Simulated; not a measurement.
Values are calculated unless marked as measured or tabulated.
Nb13+, configuration [Ar] 3d10. Code: a radial shooting solver on a logarithmic mesh with Libxc functionals. Model: scalar-relativistic Kohn-Sham, PBE, spin-unpolarised, spherical densities, finite nucleus; Fermi nuclear charge, rms radius 4.324 fm.

Radial electron density D(r) = 4 pi r^2 rho(r):

r (bohr),D(r) (e/bohr)
0.003791,7.700
0.004309,9.422
0.004858,11.32
0.005521,13.69
0.006225,16.25
0.007075,19.35
0.008042,22.82
0.009067,26.39
0.01031,30.46
0.01171,34.68
0.01321,38.63
0.01501,42.64
0.01706,46.20
0.01923,48.88
0.02186,50.81
0.02484,51.60
0.02801,51.25
0.03184,49.85
0.03618,47.73
0.0408,45.58
0.04637,43.82
0.0527,43.32
0.05942,44.49
0.06753,47.63
0.07614,51.98
0.08654,57.13
0.09836,61.37
0.1109,63.20
0.126,61.92
0.1433,57.33
0.1615,51.11
0.1836,44.41
0.2086,39.85
0.2352,38.74
0.2674,40.71
0.3039,44.16
0.3426,46.38
0.3894,45.56
0.4426,40.67
0.499,33.12
0.5672,23.75
0.6446,15.02
0.7268,8.652
0.826,4.176
0.9314,1.830
1.059,0.6420
1.203,0.1855
1.356,0.04748
1.542,0.008743
1.752,0.001219
1.976,0.0001442

D(r) has 3 maxima, at r = 0.0254, 0.113, 0.357 bohr, and minima at 0.0515, 0.232 bohr, inside which lie 2.04, 11.21 electrons.

Cost: the run behind this needed 3 s (wall time) on one thread (processor not recorded).
